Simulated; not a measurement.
**Nudged elastic band run: F₂GeH₅NO**

The input (input.yaml):

```yaml
crystal:
  periodic: [false, false, false]
  atoms:
    - { symbol: Ge, position_ang: [0.34037, -0.177118, 0.196061] }
    - { symbol: H, position_ang: [0.457892, -0.236688, 1.70202] }
    - { symbol: O, position_ang: [1.934135, -0.298858, -0.506705] }
    - { symbol: H, position_ang: [1.937059, -0.263217, -1.473599] }
    - { symbol: F, position_ang: [-0.393796, 1.282156, -0.383267] }
    - { symbol: F, position_ang: [-0.64154, -1.440605, -0.469948] }
    - { symbol: "N", position_ang: [-2.742974, 0.068766, 1.229324] }
    - { symbol: H, position_ang: [-2.552253, -0.753003, 0.656843] }
    - { symbol: H, position_ang: [-2.401187, 0.877368, 0.711021] }
    - { symbol: H, position_ang: [-2.187906, -0.010902, 2.07985] }
basis:
  gaussian: { orbitals: def2-SVP }
hamiltonian:
  xc: r2scan
  dispersion: d4
neb:
  order_check: false
  images: 5
  f_tol: 0.05
  max_iterations: 60
  final_atoms:
    - { symbol: Ge, position_ang: [-0.4659619, -0.01653776, -0.63624385] }
    - { symbol: H, position_ang: [-0.59822419, 0.66945167, 3.47199843] }
    - { symbol: O, position_ang: [0.94713444, -0.94004039, -0.18371628] }
    - { symbol: H, position_ang: [1.59039776, -1.0034144, -0.90393126] }
    - { symbol: F, position_ang: [-0.23061634, 1.68946015, -0.50046218] }
    - { symbol: F, position_ang: [-0.68405741, -0.2173171, -2.33783943] }
    - { symbol: "N", position_ang: [-1.8716939, -0.53306141, 0.33413646] }
    - { symbol: H, position_ang: [-1.69318743, -1.26744566, 1.01350272] }
    - { symbol: H, position_ang: [-2.46001162, 0.19975287, 0.71999656] }
    - { symbol: H, position_ang: [-0.78397942, 0.46705103, 2.76415883] }
  initial_path:
    images:
      - { positions_ang: [[0.34037, -0.177118, 0.196061], [0.457892, -0.236688, 1.70202], [1.934135, -0.298858, -0.506705], [1.937059, -0.263217, -1.473599], [-0.393796, 1.282156, -0.383267], [-0.64154, -1.440605, -0.469948], [-2.742974, 0.068766, 1.229324], [-2.552253, -0.753003, 0.656843], [-2.401187, 0.877368, 0.711021], [-2.187906, -0.010902, 2.07985]] }
      - { positions_ang: [[0.22598543, -0.11396499, 0.13027613], [0.30760153, -0.16537477, 1.76746568], [1.84382018, -0.18664441, -0.53744678], [1.95376815, -0.47854601, -1.22733807], [-0.53211651, 1.31689899, -0.43259672], [-0.68939438, -1.41201771, -0.50730291], [-2.52744321, 0.0395705, 1.05487075], [-2.63937433, -0.70969938, 0.50860025], [-2.39518164, 0.7750811, 0.98700768], [-1.79786523, -0.01740432, 1.99806399]] }
      - { positions_ang: [[0.11160086, -0.05081199, 0.06449126], [0.15731106, -0.09406154, 1.83291136], [1.75350536, -0.07443083, -0.56818856], [1.97047729, -0.69387501, -0.98107714], [-0.67043702, 1.35164198, -0.48192644], [-0.73724875, -1.38343042, -0.54465783], [-2.31191241, 0.01037501, 0.88041749], [-2.72649565, -0.66639576, 0.36035751], [-2.38917628, 0.6727942, 1.26299435], [-1.40782446, -0.02390663, 1.91627799]] }
      - { positions_ang: [[-0.00278372, 0.01234102, -0.00129361], [0.00702059, -0.02274831, 1.89835704], [1.66319054, 0.03778276, -0.59893034], [1.98718644, -0.90920402, -0.73481621], [-0.80875753, 1.38638496, -0.53125616], [-0.78510313, -1.35484313, -0.58201274], [-2.09638162, -0.01882049, 0.70596424], [-2.81361698, -0.62309214, 0.21211476], [-2.38317092, 0.57050729, 1.53898103], [-1.01778369, -0.03040895, 1.83449198]] }
      - { positions_ang: [[-0.15717644, 0.00271476, -0.21294369], [-0.19472767, 0.20798502, 2.42290417], [1.42450518, -0.28815829, -0.46052565], [1.85492355, -0.94060748, -0.79118789], [-0.6160438, 1.48741003, -0.5209915], [-0.75142122, -0.97566779, -1.1672883], [-2.02148571, -0.19023413, 0.58202165], [-2.44014046, -0.83787665, 0.47924408], [-2.40878448, 0.44692249, 1.2659862], [-0.93984893, 0.13541105, 2.14438093]] }
      - { positions_ang: [[-0.31156917, -0.0069115, -0.42459377], [-0.39647593, 0.43871834, 2.9474513], [1.18581981, -0.61409934, -0.32212097], [1.72266066, -0.97201094, -0.84755958], [-0.42333007, 1.58843509, -0.51072684], [-0.71773931, -0.59649244, -1.75256387], [-1.94658981, -0.36164777, 0.45807906], [-2.06666395, -1.05266115, 0.7463734], [-2.43439805, 0.32333768, 0.99299138], [-0.86191418, 0.30123104, 2.45426988]] }
      - { positions_ang: [[-0.4659619, -0.01653776, -0.63624385], [-0.59822419, 0.66945167, 3.47199843], [0.94713444, -0.94004039, -0.18371628], [1.59039776, -1.0034144, -0.90393126], [-0.23061634, 1.68946015, -0.50046218], [-0.68405741, -0.2173171, -2.33783943], [-1.8716939, -0.53306141, 0.33413646], [-1.69318743, -1.26744566, 1.01350272], [-2.46001162, 0.19975287, 0.71999656], [-0.78397942, 0.46705103, 2.76415883]] }
```

Launched with:

```bash
$ dft run input.yaml --threads 4 --pin off --max-ram 5120MiB --backend cpu --events-out ev --progress --plain --runs-dir out
```

Output, in part (warnings, iteration lines):

```
NEB end point (image 0): max|allowed force component| = 2.964e-2 eV/Å (the criterion of neb.relax_end_points is 1.000e-2)
NEB end point (image 6): max|allowed force component| = 1.640e-2 eV/Å (the criterion of neb.relax_end_points is 1.000e-2)
NEB iter   1: max|band force component| = 2.783e1 eV/Å  barrier→ = 7.8569 eV  barrier← = 7.6896 eV  Δτ_max = 0.2000 Å  (204 SCF iters)
NEB iter   2: max|band force component| = 6.235e0 eV/Å  barrier→ = 3.2443 eV  barrier← = 3.0770 eV  Δτ_max = 0.2000 Å  (175 SCF iters)
NEB iter   3: max|band force component| = 3.066e0 eV/Å  barrier→ = 2.3023 eV  barrier← = 2.1350 eV  Δτ_max = 0.2000 Å  (165 SCF iters)
NEB iter   4: max|band force component| = 3.341e0 eV/Å  barrier→ = 1.7633 eV  barrier← = 1.5959 eV  Δτ_max = 0.1013 Å  (170 SCF iters)
NEB iter   5: max|band force component| = 1.657e0 eV/Å  barrier→ = 1.2815 eV  barrier← = 1.1142 eV  Δτ_max = 0.2000 Å  (147 SCF iters)
NEB iter   6: max|band force component| = 1.471e0 eV/Å  barrier→ = 0.9158 eV  barrier← = 0.7485 eV  Δτ_max = 0.2000 Å  (157 SCF iters)
NEB iter   7: max|band force component| = 1.180e0 eV/Å  barrier→ = 0.9407 eV  barrier← = 0.7734 eV  Δτ_max = 0.2000 Å  (146 SCF iters)
NEB iter   8: max|band force component| = 7.870e-1 eV/Å  barrier→ = 0.8458 eV  barrier← = 0.6785 eV  Δτ_max = 0.1042 Å  (145 SCF iters)
NEB iter   9: max|band force component| = 7.034e-1 eV/Å  barrier→ = 0.8499 eV  barrier← = 0.6825 eV  CI = image 3  Δτ_max = 0.2000 Å  (146 SCF iters)
NEB iter  10: max|band force component| = 9.054e-1 eV/Å  barrier→ = 0.9154 eV  barrier← = 0.7480 eV  CI = image 3  Δτ_max = 0.2000 Å  (145 SCF iters)
NEB iter  11: max|band force component| = 1.446e0 eV/Å  barrier→ = 1.1373 eV  barrier← = 0.9699 eV  CI = image 3  Δτ_max = 0.2000 Å  (147 SCF iters)
NEB iter  12: max|band force component| = 1.953e0 eV/Å  barrier→ = 1.6009 eV  barrier← = 1.4336 eV  CI = image 3  Δτ_max = 0.1995 Å  (156 SCF iters)
NEB iter  13: max|band force component| = 1.900e0 eV/Å  barrier→ = 1.6082 eV  barrier← = 1.4409 eV  CI = image 3  Δτ_max = 0.1996 Å  (150 SCF iters)
NEB iter  14: max|band force component| = 1.953e0 eV/Å  barrier→ = 1.6524 eV  barrier← = 1.4850 eV  CI = image 3  Δτ_max = 0.1994 Å  (143 SCF iters)
NEB iter  15: max|band force component| = 1.881e0 eV/Å  barrier→ = 1.6331 eV  barrier← = 1.4658 eV  CI = image 3  Δτ_max = 0.2000 Å  (144 SCF iters)
NEB iter  16: max|band force component| = 1.711e0 eV/Å  barrier→ = 1.6561 eV  barrier← = 1.4888 eV  CI = image 3  Δτ_max = 0.2000 Å  (150 SCF iters)
NEB iter  17: max|band force component| = 1.447e0 eV/Å  barrier→ = 1.7472 eV  barrier← = 1.5799 eV  CI = image 3  Δτ_max = 0.2000 Å  (145 SCF iters)
NEB iter  18: max|band force component| = 8.689e-1 eV/Å  barrier→ = 1.8763 eV  barrier← = 1.7090 eV  CI = image 3  Δτ_max = 0.2000 Å  (153 SCF iters)
NEB iter  19: max|band force component| = 7.086e-1 eV/Å  barrier→ = 1.8224 eV  barrier← = 1.6551 eV  CI = image 3  Δτ_max = 0.2000 Å  (145 SCF iters)
NEB iter  20: max|band force component| = 8.005e-1 eV/Å  barrier→ = 1.7911 eV  barrier← = 1.6238 eV  CI = image 3  Δτ_max = 0.0998 Å  (152 SCF iters)
NEB iter  21: max|band force component| = 6.474e-1 eV/Å  barrier→ = 1.7410 eV  barrier← = 1.5737 eV  CI = image 3  Δτ_max = 0.1969 Å  (147 SCF iters)
NEB iter  22: max|band force component| = 2.520e-1 eV/Å  barrier→ = 1.6828 eV  barrier← = 1.5154 eV  CI = image 3  Δτ_max = 0.1990 Å  (144 SCF iters)
NEB iter  23: max|band force component| = 3.574e-1 eV/Å  barrier→ = 1.7016 eV  barrier← = 1.5343 eV  CI = image 3  Δτ_max = 0.1003 Å  (153 SCF iters)
NEB iter  24: max|band force component| = 1.973e-1 eV/Å  barrier→ = 1.6870 eV  barrier← = 1.5196 eV  CI = image 3  Δτ_max = 0.1004 Å  (148 SCF iters)
NEB iter  25: max|band force component| = 2.060e-1 eV/Å  barrier→ = 1.6753 eV  barrier← = 1.5079 eV  CI = image 3  Δτ_max = 0.1008 Å  (147 SCF iters)
NEB iter  26: max|band force component| = 1.728e-1 eV/Å  barrier→ = 1.6938 eV  barrier← = 1.5264 eV  CI = image 3  Δτ_max = 0.0993 Å  (144 SCF iters)
NEB iter  27: max|band force component| = 5.037e-1 eV/Å  barrier→ = 1.6797 eV  barrier← = 1.5123 eV  CI = image 3  Δτ_max = 0.0502 Å  (147 SCF iters)
NEB iter  28: max|band force component| = 6.032e-1 eV/Å  barrier→ = 1.6092 eV  barrier← = 1.4418 eV  CI = image 3  Δτ_max = 0.0991 Å  (150 SCF iters)
NEB iter  29: max|band force component| = 1.088e0 eV/Å  barrier→ = 1.4605 eV  barrier← = 1.2932 eV  CI = image 3  Δτ_max = 0.1007 Å  (150 SCF iters)
NEB iter  30: max|band force component| = 1.231e0 eV/Å  barrier→ = 1.4213 eV  barrier← = 1.2540 eV  CI = image 3  Δτ_max = 0.1962 Å  (149 SCF iters)
NEB iter  31: max|band force component| = 1.188e0 eV/Å  barrier→ = 1.4784 eV  barrier← = 1.3110 eV  CI = image 3  Δτ_max = 0.1995 Å  (154 SCF iters)
NEB iter  32: max|band force component| = 1.475e0 eV/Å  barrier→ = 1.6842 eV  barrier← = 1.5169 eV  CI = image 3  Δτ_max = 0.1972 Å  (160 SCF iters)
NEB iter  33: max|band force component| = 3.265e-1 eV/Å  barrier→ = 1.8274 eV  barrier← = 1.6601 eV  CI = image 3  Δτ_max = 0.1975 Å  (153 SCF iters)
NEB iter  34: max|band force component| = 3.994e-1 eV/Å  barrier→ = 1.7932 eV  barrier← = 1.6259 eV  CI = image 3  Δτ_max = 0.1002 Å  (140 SCF iters)
NEB iter  35: max|band force component| = 3.240e-1 eV/Å  barrier→ = 1.7390 eV  barrier← = 1.5717 eV  CI = image 3  Δτ_max = 0.0983 Å  (140 SCF iters)
NEB iter  36: max|band force component| = 3.033e-1 eV/Å  barrier→ = 1.6950 eV  barrier← = 1.5277 eV  CI = image 3  Δτ_max = 0.0995 Å  (129 SCF iters)
NEB iter  37: max|band force component| = 3.970e-1 eV/Å  barrier→ = 1.6411 eV  barrier← = 1.4738 eV  CI = image 3  Δτ_max = 0.0989 Å  (141 SCF iters)
NEB iter  38: max|band force component| = 4.988e-1 eV/Å  barrier→ = 1.6494 eV  barrier← = 1.4820 eV  CI = image 3  Δτ_max = 0.0992 Å  (142 SCF iters)
NEB iter  39: max|band force component| = 6.514e-1 eV/Å  barrier→ = 1.5811 eV  barrier← = 1.4138 eV  CI = image 3  Δτ_max = 0.1008 Å  (142 SCF iters)
NEB iter  40: max|band force component| = 1.111e0 eV/Å  barrier→ = 1.3991 eV  barrier← = 1.2317 eV  CI = image 3  Δτ_max = 0.2000 Å  (142 SCF iters)
NEB iter  41: max|band force component| = 1.166e0 eV/Å  barrier→ = 0.9290 eV  barrier← = 0.7616 eV  CI = image 3  Δτ_max = 0.1000 Å  (154 SCF iters)
NEB iter  42: max|band force component| = 1.013e0 eV/Å  barrier→ = 0.7241 eV  barrier← = 0.5568 eV  CI = image 3  Δτ_max = 0.1996 Å  (142 SCF iters)
NEB iter  43: max|band force component| = 6.446e-1 eV/Å  barrier→ = 0.4631 eV  barrier← = 0.2958 eV  CI = image 3  Δτ_max = 0.1990 Å  (151 SCF iters)
NEB iter  44: max|band force component| = 1.795e0 eV/Å  barrier→ = 0.3957 eV  barrier← = 0.2283 eV  CI = image 2  Δτ_max = 0.2000 Å  (146 SCF iters)
NEB iter  45: max|band force component| = 1.880e0 eV/Å  barrier→ = 0.6037 eV  barrier← = 0.4364 eV  CI = image 2  Δτ_max = 0.1999 Å  (143 SCF iters)
NEB iter  46: max|band force component| = 1.565e0 eV/Å  barrier→ = 0.8391 eV  barrier← = 0.6718 eV  CI = image 2  Δτ_max = 0.2000 Å  (145 SCF iters)
NEB iter  47: max|band force component| = 1.821e0 eV/Å  barrier→ = 0.9242 eV  barrier← = 0.7569 eV  CI = image 2  Δτ_max = 0.2000 Å  (145 SCF iters)
NEB iter  48: max|band force component| = 1.437e0 eV/Å  barrier→ = 0.8813 eV  barrier← = 0.7140 eV  CI = image 2  Δτ_max = 0.1976 Å  (145 SCF iters)
NEB iter  49: max|band force component| = 1.474e0 eV/Å  barrier→ = 0.8150 eV  barrier← = 0.6476 eV  CI = image 2  Δτ_max = 0.2000 Å  (149 SCF iters)
NEB iter  50: max|band force component| = 1.686e0 eV/Å  barrier→ = 0.9147 eV  barrier← = 0.7474 eV  CI = image 2  Δτ_max = 0.2000 Å  (151 SCF iters)
NEB iter  51: max|band force component| = 2.078e0 eV/Å  barrier→ = 1.0134 eV  barrier← = 0.8461 eV  CI = image 2  Δτ_max = 0.2000 Å  (148 SCF iters)
NEB iter  52: max|band force component| = 2.349e0 eV/Å  barrier→ = 0.9855 eV  barrier← = 0.8182 eV  CI = image 2  Δτ_max = 0.1995 Å  (144 SCF iters)
NEB iter  53: max|band force component| = 2.636e0 eV/Å  barrier→ = 0.8199 eV  barrier← = 0.6526 eV  CI = image 2  Δτ_max = 0.1966 Å  (137 SCF iters)
NEB iter  54: max|band force component| = 2.562e0 eV/Å  barrier→ = 0.6104 eV  barrier← = 0.4431 eV  CI = image 2  Δτ_max = 0.2000 Å  (138 SCF iters)
NEB iter  55: max|band force component| = 2.571e0 eV/Å  barrier→ = 0.5112 eV  barrier← = 0.3438 eV  CI = image 2  Δτ_max = 0.2000 Å  (145 SCF iters)
NEB iter  56: max|band force component| = 2.107e0 eV/Å  barrier→ = 0.4225 eV  barrier← = 0.2552 eV  CI = image 2  Δτ_max = 0.2000 Å  (145 SCF iters)
NEB iter  57: max|band force component| = 2.193e0 eV/Å  barrier→ = 0.3276 eV  barrier← = 0.1602 eV  CI = image 2  Δτ_max = 0.2000 Å  (152 SCF iters)
NEB iter  58: max|band force component| = 2.332e0 eV/Å  barrier→ = 0.3849 eV  barrier← = 0.2176 eV  CI = image 3  Δτ_max = 0.1982 Å  (151 SCF iters)
NEB iter  59: max|band force component| = 8.684e-1 eV/Å  barrier→ = 0.3778 eV  barrier← = 0.2105 eV  CI = image 3  Δτ_max = 0.1996 Å  (151 SCF iters)
NEB iter  60: max|band force component| = 8.987e-1 eV/Å  barrier→ = 0.3251 eV  barrier← = 0.1578 eV  CI = image 3  Δτ_max = 0.1005 Å  (152 SCF iters)
Error: NEB band did not converge after 60 iterations: max|band force component| = 8.99e-1 eV/Å (threshold 5.0e-2); raise `neb.max_iterations` in a new run, which can start from the last band evaluated (`neb.initial_path`, with `crystal.atoms` and `neb.final_atoms` set to its first and last images), …
```

The run ended unconverged. The band didn't meet its force threshold, so its energies are provisional: the largest band force was still 0.90 eV/Å, and over the last iterations the top moved between 0.33 and 0.38 eV. Neighbouring images lie up to 3.3 Å apart, so the band is torn or far too coarse. Inner images lie below an end point, which means an intermediate or an end that isn't the lowest structure nearby. The orbitals stay closed-shell, which can raise the energy where a bond breaks towards radicals; this wasn't checked here.

Final band (atoms are numbered from 1 in the order of the input):

```json
{"image": "0", "path coordinate (Å)": "0.00", "energy (eV)": "0.00", "Ge1–H2 (Å)": "1.51", "N7–H10 (Å)": "1.02", "Ge1–N7 (Å)": "3.26"}
{"image": "1", "path coordinate (Å)": "3.23", "energy (eV)": "0.01", "Ge1–H2 (Å)": "1.53", "N7–H10 (Å)": "1.02", "Ge1–N7 (Å)": "2.39"}
{"image": "2", "path coordinate (Å)": "6.46", "energy (eV)": "-0.06", "Ge1–H2 (Å)": "1.56", "N7–H10 (Å)": "1.04", "Ge1–N7 (Å)": "2.27"}
{"image": "3", "path coordinate (Å)": "9.74", "energy (eV)": "0.33", "Ge1–H2 (Å)": "2.83", "N7–H10 (Å)": "2.25", "Ge1–N7 (Å)": "1.82"}
{"image": "4", "path coordinate (Å)": "12.84", "energy (eV)": "0.16", "Ge1–H2 (Å)": "4.50", "N7–H10 (Å)": "2.73", "Ge1–N7 (Å)": "1.79"}
{"image": "5", "path coordinate (Å)": "15.94", "energy (eV)": "0.15", "Ge1–H2 (Å)": "4.14", "N7–H10 (Å)": "3.33", "Ge1–N7 (Å)": "1.78"}
{"image": "6", "path coordinate (Å)": "19.05", "energy (eV)": "0.17", "Ge1–H2 (Å)": "4.17", "N7–H10 (Å)": "2.84", "Ge1–N7 (Å)": "1.78"}
```

Run time: 11 min on 4 threads of Arm Neoverse V1, with other jobs on the host, peak memory 0.2 GiB.
